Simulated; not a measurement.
A set of 12 reactions (ligand exchange), with CCSD(T)/CBS values in kJ/mol:

| reaction | ΔE |
| --- | --- |
| `BO[CH2][GeH3]` + `[OH][GaH2]` → `B[O][GaH2]` + `O[CH2][GeH3]` | 18.3 |
| `CC(F)=C=C[SiH3]` + `NC([SiH3])S` → `NC([SiH3])S[SiH3]` + `C=C=C(C)F` | -51.7 |
| `C[Se][GeH2][OH]` + H₂Te → `[OH][GeH2][TeH]` + `C[SeH]` | -2.2 |
| `B[SiH](N)Cl` + `N[SiH2]S` → `N[SiH2]S[SiH](N)Cl` + BH₃ | -103.5 |
| `[SiH3][SiH2]N[SiH2]Cl` + `[OH][InH2]` → `[SiH3][O][InH2]` + `[SiH3]N[SiH2]Cl` | -109.2 |
| `F[SiH3]` + H₂S → `[SiH3]S` + H–F | 71.4 |
| `BF` + `[NH2][AlH2]` → `B[NH][AlH2]` + H–F | 12.5 |
| `CNB(C)O` + HBr → `CB(O)Br` + CH₃NH₂ | 16.8 |
| `O[SiH2][GaH][OH]` + HI → `O[SiH2]I` + `[OH][GaH2]` | -80.3 |
| `CB([SiH3])CF` + HCl → `CB([SiH3])Cl` + `CF` | -94.9 |
| `BB1C=C1` + `C[SiH2][SiH2]S` → `BS[SiH2][SiH2]C` + `B1C=C1` | -87.0 |
| `B[SiH](F)F` + `N=C=N` → `BN=C=N` + `F[SiH2]F` | -146.9 |

Isolated molecules relaxed with PBE0-D4/def2-TZVP; ΔE leaves out vibrations. CCSD(T)/CBS adds triple-zeta CCSD(T) − MP2 to the extrapolated MP2 energy (def2 sets, frozen cores). This one scheme is used for every species. Functionals use def2-TZVPP. Elements past krypton have def2 core potentials. For Br, Ga, Ge, I, In, Se, Te outer-core shells are correlated without core-valence functions, which leaves a few kJ/mol of doubt a bond. Scalar relativity is left out up to krypton. One conformer a species, not always the lowest. Close contacts that the SMILES don't draw, and that count in the energies: Cl···B 2.18 Å in `B[SiH](N)Cl`.

Give the mean, mean absolute and largest difference (level minus CCSD(T)/CBS, kJ/mol) for: PBE-D4, ωB97X-V, ωB97M-V, B2PLYP, PBE, r2SCAN, PBE0, HF/def2-TZVPP, MP2/def2-TZVPP, SCS-MP2/def2-TZVPP, CCSD/def2-TZVPP, CCSD(T)/def2-TZVPP, MP2/CBS(def2), CCSD/CBS(def2). (Estimate.)

Computed: 
```tsv
level	mean	mean absolute	largest
PBE-D4	5.5	8.9	31.2
ωB97X-V	2.7	3.2	7.8
ωB97M-V	1.3	2.4	5.3
B2PLYP	0.8	4.5	-9.7
PBE	6.5	9.6	41.9
r2SCAN	2.5	4.8	17.2
PBE0	3.3	6.2	26.1
HF/def2-TZVPP	-4.4	13.8	-35.9
MP2/def2-TZVPP	-4.0	4.5	-11.0
SCS-MP2/def2-TZVPP	-2.5	5.5	-14.9
CCSD/def2-TZVPP	1.7	3.6	6.4
CCSD(T)/def2-TZVPP	1.6	2.2	5.2
MP2/CBS(def2)	-5.5	5.7	-12.9
CCSD/CBS(def2)	0.1	2.2	-4.7
```

The largest T1 diagnostic in the set is 0.017, for `N=C=N` (customary mark 0.02).

CCSD(T)/CBS is a level of theory with its own doubt, and the functionals carry their triple-zeta basis error, so these figures describe this set and don't rank the functionals.

Wall-clock times of runs on species here (2 to 14 atoms): PBE-D4/def2-TZVPP single point (46 runs), 0.2 to 12 s each on 2 to 4 threads, plus one NVIDIA H100 GPU for 2 of the runs; B97M-V/def2-TZVPP single point (37 runs), 0.45 to 24 s each on 2 to 4 threads; PBE0-D4/def2-TZVP relaxation (46 runs), 0.6 s to 4.2 min each on 2 to 4 threads, plus one NVIDIA H100 GPU for 3 of the runs; PBE0-D4/def2-TZVP vibrational analysis (37 runs), 1.2 s to 7.9 min each on 2 to 4 threads, plus one NVIDIA H100 GPU for one of the runs. They ran on various AMD EPYC, Arm Neoverse and Intel Xeon processors (where recorded). Some hosts and some GPUs were shared, and the program was a development build.
